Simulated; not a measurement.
Reactions of C2H5BClFO (`CC(O)(F)BCl`).

Calculated with an electronic-structure code (gas phase, PBE0-D4/def2-TZVP geometries, no zero-point term in ΔE). CBS: MP2 limit from def2 TZ/QZ plus the TZ coupled-cluster correction, frozen cores. This one scheme is used for every species. DFT in def2-TZVPP. B3LYP here is the variant with VWN-RPA as its local correlation; programs differ in this. For Se outer-core shells are correlated without core-valence functions, which leaves a few kJ/mol of doubt a bond. Scalar relativity is left out up to krypton. Each species was taken in one conformer, which may not be the lowest.

| reaction | PBE-D4 (kJ/mol) | B3LYP-D4 (kJ/mol) |
| --- | --- | --- |
| `CC(O)(F)BCl` + `O[SiH3]` → `[SiH3]OBCl` + `CC(O)F` | -158 | -168 |
| `CC(O)(F)BCl` + `N[SiH2][AlH2]` → `CN[SiH2][AlH2]` + `OC(F)BCl` | 60 | 60 |
| `CC(O)(F)BCl` + `FCC(F)F` → `CC(F)(F)CF` + `OC(F)BCl` | -8 | -8 |
| `CC(O)(F)BCl` + `F[SiH3]` → `CC(O)(F)[SiH2]F` + `BCl` | 8 | 8 |
| `CC(O)(F)BCl` + H₂Se → `ClB[SeH]` + `CC(O)F` | -99 | -94 |
| `CC(O)(F)BCl` + `OCC(F)(F)F` → `FC(F)(F)COBCl` + `CC(O)F` | -150 | -157 |
| `CC(O)(F)BCl` + `CCO` → `CCOBCl` + `CC(O)F` | -164 | -172 |
| `CC(O)(F)BCl` + `C[SeH]` → `C[Se]BCl` + `CC(O)F` | -107 | -100 |
| `CC(O)(F)BCl` + `C=N` → `C=NC(C)(O)F` + `BCl` | 8 | 6 |

(1) Give the CCSD(T)/CBS values in the same order. (Estimate.)

Largest T1 diagnostic: 0.013, for `OC(F)BCl`.

Results:

(1) The program gave: -164, 68, -8, 10, -98, -154, -168, -105, 5 kJ/mol.

Wall-clock times of runs on species here (3 to 12 atoms): PBE-D4/def2-TZVPP single point (22 runs), 0.6 to 11 s each on 2 to 4 threads, plus one NVIDIA H100 GPU for one of the runs; PBE0-D4/def2-TZVP vibrational analysis (18 runs), 3.1 s to 3.9 min each on 2 to 4 threads. They ran on various AMD EPYC, Arm Neoverse and Intel Xeon processors (where recorded). Some hosts and some GPUs were shared, and the program was a development build.
